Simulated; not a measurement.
Ideal-gas functions of `C1=C[SiH2]O1` at 298.15 K and 1 bar, from a frequency run at PBE0-D4/def2-TZVP.

Molar mass 72.14 g/mol, point group Cs (symmetry number 1), electronic degeneracy 1, moments of inertia 42.567, 62.691, 99.334 u Å². Harmonic wavenumbers (cm⁻¹, unscaled): 280, 601, 626, 674, 681, 738, 777, 892, 969, 973, 1043, 1140, 1295, 1565, 2242, 2248, 3172, 3297.

Use S(trans) = R[1.5 ln M + 2.5 ln T − 1.1517]; rotational temperatures θ = 24.2544 K / I; S(rot) = R[ln(√π/σ · √(T³/θAθBθC)) + 1.5]; for each mode x = 1.438777 ν̃/T, S = R[x/(eˣ − 1) − ln(1 − e⁻ˣ)] and H = RT x/(eˣ − 1); 1 cm⁻¹ = 0.0119627 kJ/mol; R = 8.31446 J/(mol·K).

By hand: the entropy, in J/(mol·K).

Translation 162.2. Rotation: θ = 0.5698, 0.3869, 0.2442 K, giving 100.4. Vibration, mode by mode: 6.42, 1.87, 1.70, 1.42, 1.38, 1.11, 0.95, 0.60, 0.44, 0.44, 0.33, 0.22, 0.12, 0.04, 0.00, 0.00, 0.00, 0.00, in all 17.0. Electronic 0.0. Sum 279.6 J/(mol·K).

By hand: H − E and G − E in kJ/mol, counted from the electronic energy.

Zero-point energy ½ × 23213 × 0.0119627 = 138.8; thermal vibration 3.6; translation, rotation and pV give 4 RT = 9.9. H − E = 152.3 kJ/mol, and G − E = 152.3 − 298.15 × 279.6/1000 = 68.9 kJ/mol.

Vibration gives 6 % of the entropy.

Wall times of runs on this molecule (8 atoms): PBE0-D4/def2-TZVP relaxation, 25 s; PBE0-D4/def2-TZVP vibrational analysis, 1.7 min. They ran on 2 threads of Arm Neoverse V1. The hosts were shared, and the program was a development build.
